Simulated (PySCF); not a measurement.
C7H9O2 (doublet state).
Z-matrix (Å and degrees, GFN2-xTB geometry), rows numbered from 1:
```
C 
C   1  1.2925
C   2  1.4714  1  143.28
C   3  1.5305  2  112.23  1  -155.68
C   3  1.5079  2  107.66  1    77.59
C   5  1.3195  3  125.88  2   101.08
C   3  1.5293  2   99.96  1   -36.66
O   7  1.2048  3  124.71  2    85.69
O   7  1.3400  3  112.75  2   -89.46
H   1  1.0917  2  123.92  3     4.56
H   1  1.0798  2  121.69  3  -175.80
H   4  1.0873  3  110.02  2  -179.33
H   4  1.0860  3  109.98  2    60.43
H   4  1.0861  3  109.77  2   -59.03
H   5  1.0812  3  113.29  2   -77.47
H   6  1.0763  5  123.10  3     0.81
H   6  1.0766  5  120.91  3  -179.12
H   9  0.9699  7  109.77  3   174.46
```

The hyperfine couplings belong to this conformer and change with its torsions.

As a line formula: `C([C@@](C(O)=O)(C)[C]=C)=C` [radical].

Method used: UKS B3LYP, pcH-1 on C H O, non-relativistic, mean-field spin-orbit, GIAO (PySCF 2.14.0). Isolated species at its GFN2-xTB geometry (one conformer only). The geometry wasn't refined by DFT: couplings that depend on bond lengths, twists or pyramidal angles can differ widely from those at the functional's own minimum. Stability of the SCF solution: not tested.

**Question.** Where do the isotropic ENDOR lines of C7, C4, C3, C5, H10, H11, H18 and H15 fall at 341.8 mT, to first order?

**Answer.** ν± = |νn ± a/2|, one line for each electron-spin manifold; νn = |g_N| × 7.62259 MHz/T × B.

| nuclei | isotope | g_N | νn (MHz) | a_iso (MHz) | lower line (MHz) | upper line (MHz) |
| --- | --- | --- | --- | --- | --- | --- |
| C7 | 13C | 1.4048 | 3.66 | 48.89 | 20.79 | 28.11 |
| C4 | 13C | 1.4048 | 3.66 | 43.57 | 18.12 | 25.44 |
| C3 | 13C | 1.4048 | 3.66 | 9.89 | 1.29 | 8.61 |
| C5 | 13C | 1.4048 | 3.66 | 3.14 | 2.09 | 5.23 |
| H10 | 1H | 5.5857 | 14.55 | 176.38 | 73.64 | 102.74 |
| H11 | 1H | 5.5857 | 14.55 | 115.50 | 43.20 | 72.30 |
| H18 | 1H | 5.5857 | 14.55 | 2.49 | 13.31 | 15.80 |
| H15 | 1H | 5.5857 | 14.55 | -0.83 | 14.14 | 14.97 |

The rows for 13C, of low natural abundance, apply to labelled samples.

**Question.** Which pairs are centred on the nuclear Larmor frequency, and which on half the coupling?

**Answer.** Centred on νn, since |a| < 2νn: C5, H18 and H15. Centred on |a|/2 and split by 2νn: C7, C4, C3, H10 and H11.

**Question.** At what field would the lower line of H10 fall to zero frequency?

**Answer.** Where νn = |a|/2, that is B = 88.19 MHz/(5.5857 × 7.62259 MHz/T) = 2070 mT, as far as first order holds there.

Time: 59 s of wall time (grids of density and orbitals included); peak memory 1.1 GiB. Hardware: one thread of an AMD EPYC 9R45, on a shared host.
